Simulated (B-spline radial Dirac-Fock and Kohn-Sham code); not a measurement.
Compton profile of Np²⁴⁺

System: the Np²⁴⁺ ion in the configuration 1s2 2s2 2p6 3s2 3p6 3d10 4s2 4p6 4d10 4f14 5s2 5p6 5d1.

Level of theory: the impulse approximation on relativistic Hartree-Fock (Dirac-Fock) wave functions, averaged over the configuration; an atomic code on a B-spline grid. pz is in atomic units of momentum; subshell profiles are per electron, for a selection of subshells; open shells are spread over both j values by their weights.

```
 pz   J total   J 5s1/2   J 5d3/2   J 5d5/2
  0     4.029     0.210     0.117     0.119
0.3     4.018     0.205     0.117     0.119
0.4     4.009     0.202     0.117     0.119
0.5     3.998     0.197     0.117     0.119
0.6     3.984     0.192     0.117     0.119
0.8     3.948     0.179     0.117     0.119
  1     3.900     0.163     0.117     0.119
1.2     3.842     0.146     0.116     0.119
1.4     3.773     0.129     0.116     0.118
1.6     3.693     0.111     0.115     0.117
1.8     3.605    0.0947     0.113     0.115
  2     3.509    0.0796     0.111     0.113
2.5     3.250    0.0505     0.102     0.102
  3     2.992    0.0341    0.0864    0.0859
  4     2.569    0.0264    0.0489    0.0469
  5     2.272    0.0252    0.0211    0.0196
  7     1.754    0.0109   0.00759   0.00788
 10     1.081   0.00351   0.00552   0.00533
 15    0.5449   0.00178  0.000844  0.000784
 20    0.3117  0.000406  0.000542  0.000573
 30    0.1255  0.000267  0.000286  0.000268
 40   0.06082  7.85e-05  8.48e-05  7.26e-05
 60   0.02013  1.04e-05  7.57e-06  5.57e-06
100  0.004798  6.79e-06    < 1e-6    < 1e-6
```

J(0) = 4.029. The 5p3/2 subshell gives the largest part, 15 %.

Mean momentum ⟨p⟩ by subshell (a.u.): 1s1/2 114, 2s1/2 40.4, 2p1/2 52.3, 2p3/2 41.9, 3s1/2 20.0, 3p1/2 23.8, 3p3/2 20.7, 3d3/2 24.8, 3d5/2 23.9, 4s1/2 10.8, 4p1/2 12.1, 4p3/2 10.8, 4d3/2 12.2, 4d5/2 11.8, 4f5/2 13.0, 4f7/2 12.8, 5s1/2 5.86, 5p1/2 6.37, 5p3/2 5.87, 5d3/2 6.29, 5d5/2 6.16.

Values without a named source are computed, but for edge energies of neutral atoms, which are taken from tables.
